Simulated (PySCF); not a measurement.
## $^{29}$Si chemical shifts

[PySCF: shieldings: GIAO PBE0/pcSseg-1; GFN2-xTB structure; rapidly exchanging positions averaged; relativity neglected; single conformer; isolated molecule]

Shieldings were converted by a linear fit to measured shifts: $^{29}$Si (scatter 8.9 ppm rms, 25.8 ppm with the 6 outliers that the fit left out vs TMS, solution or neat liquid). A few per cent of atoms miss by over 2 rms, more outside the fitted compound classes.

**Question.** Give the $^{29}$Si shifts of `C[SiH2][SiH2][SiH2]Cl`, `CCC[SiH2][SiH3]`.

**Answer.** 
| compound | environment | δ (ppm) |
| --- | --- | --- |
| [CH3:1][SiH2:2][SiH2:3][SiH2:4][Cl:5] | Si4: silicon bonded to Cl, Si, 2 H | -29.5 |
| [CH3:1][SiH2:2][SiH2:3][SiH2:4][Cl:5] | Si2: silicon bonded to C, Si, 2 H | -70.1 |
| [CH3:1][SiH2:2][SiH2:3][SiH2:4][Cl:5] | Si3: silicon bonded to 2 Si, 2 H | -109.6 |
| [CH3:1][CH2:2][CH2:3][SiH2:4][SiH3:5] | Si4: silicon bonded to C, Si, 2 H | -70.1 |
| [CH3:1][CH2:2][CH2:3][SiH2:4][SiH3:5] | Si5: silicon bonded to Si, 3 H | -106.3 |

**Question.** Order these by $^{29}$Si shift, lowest first.
A. C=C[C@@H](OC)[C@H](C#N)O[SiH3]
B. CCOCc1cnoc1[SiH3]
C. [SiH3]C([SiH3])([SiH3])Cl

**Answer.** B (-78.4 ppm, silicon bonded to C, 3 H), C (-54.0 ppm, silicon bonded to C, 3 H), A (-38.1 ppm, silicon bonded to O, 3 H).

Run times: 5 timed runs behind this (PBE0/pcSseg-1 NMR shielding; inputs of 14 to 21 atoms) took 18 to 87 s of wall time each (median 45 s), on one thread of Arm Neoverse N1 or Arm Neoverse V1 (where recorded). Some hosts were shared with other jobs.
